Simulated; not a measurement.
Consider the substitution at a C–C bond: `C[C@H]1[SiH2][C@@H]1Cl` + `OC[SeH]` → `C[Se]CO` + `ClC1C[SiH2]1`.

Isolated molecules relaxed with PBE0-D4/def2-TZVP; ΔE leaves out vibrations. CCSD(T)/CBS is the MP2 limit (def2-TZVPP, def2-QZVPP) plus CCSD(T) − MP2 in def2-TZVPP, frozen cores. DFT in def2-TZVPP. B3LYP here is the variant with VWN-RPA as its local correlation; programs differ in this. For Se outer-core shells are correlated without core-valence functions, which leaves a few kJ/mol of doubt a bond. Scalar relativity is left out up to krypton. One conformer a species, not always the lowest.

`C[C@H]1[SiH2][C@@H]1Cl`:

```xyz
12

C    -1.460    0.117   -0.627
C    -0.287   -0.425    0.148
Si    1.493   -0.417   -0.397
C     0.603    0.565    0.903
Cl    0.826    0.326    2.634
H    -1.873   -0.642   -1.296
H    -1.173    0.973   -1.244
H    -2.258    0.447    0.047
H    -0.519   -1.301    0.752
H     2.366   -1.528    0.027
H     1.893    0.277   -1.640
H     0.390    1.608    0.693
```

`OC[SeH]`:

Z-matrix (Å, degrees):
```
C
Se 1 1.972
O 1 1.389 2 115.1
H 1 1.089 2 105.2 3 -117.8
H 1 1.093 2 106.5 3 126.5
H 2 1.469 1 94.9 3 -93.9
H 3 0.961 1 109.0 2 57.7
```

`C[Se]CO`:

Cartesian coordinates in Å:
```
C -1.313 -0.736 -0.607
Se -0.966 0.880 0.414
C 0.980 0.851 0.216
O 1.598 -0.247 0.813
H -1.143 -0.559 -1.668
H -0.669 -1.535 -0.243
H -2.356 -1.005 -0.444
H 1.315 1.809 0.628
H 1.220 0.816 -0.846
H 1.334 -0.274 1.738
```

`ClC1C[SiH2]1`:

```xyz
9

Cl    0.122   -0.176    2.362
C     0.321   -0.542    0.652
C     0.697    0.619   -0.274
Si   -0.970   -0.118   -0.611
H     0.909   -1.444    0.527
H     0.704    1.598    0.197
H     1.548    0.456   -0.926
H    -2.161    0.629   -0.166
H    -1.170   -1.023   -1.762
```

```csv
level,ΔE (kJ/mol),difference from CCSD(T)/CBS
PBE-D4,-4.1,1.2
r2SCAN-D4,-5.1,0.2
B3LYP-D4,-4.5,0.8
PBE,-4.9,0.4
r2SCAN,-5.5,-0.2
MP2/def2-TZVPP,-7.4,-2.1
SCS-MP2/def2-TZVPP,-7.1,-1.8
CCSD(T)/def2-TZVPP,-5.3,0.0
HF/def2-QZVPP,-4.3,1.0
MP2/def2-QZVPP,-7.3,-2.0
CCSD(T)/CBS,-5.3,0
```

Largest T1 diagnostic among the species: 0.011.

CCSD(T)/CBS has its own doubt, a few kJ/mol and more with outer-core shells, so smaller differences from it don't rank the levels.

Wall-clock times of runs on species here (7 to 12 atoms): PBE-D4/def2-TZVPP single point (4 runs), 1.8 to 3.3 s each; PBE0-D4/def2-TZVPP single point (4 runs), 2.1 to 4.1 s each; r2SCAN-D4/def2-TZVPP single point (4 runs), 3 to 7 s each; MP2/def2-QZVPP single point (4 runs), 13 to 74 s each; PBE0-D4/def2-TZVP vibrational analysis (3 runs), 61 s to 11 min each; CCSD(T)/def2-TZVPP single point (4 runs), 24 s to 6.6 min each. They ran on 2 to 4 threads of Arm Neoverse V2 or Intel Xeon 6975P-C (where recorded). Some hosts were shared, so the times are rough. The program was a development build.
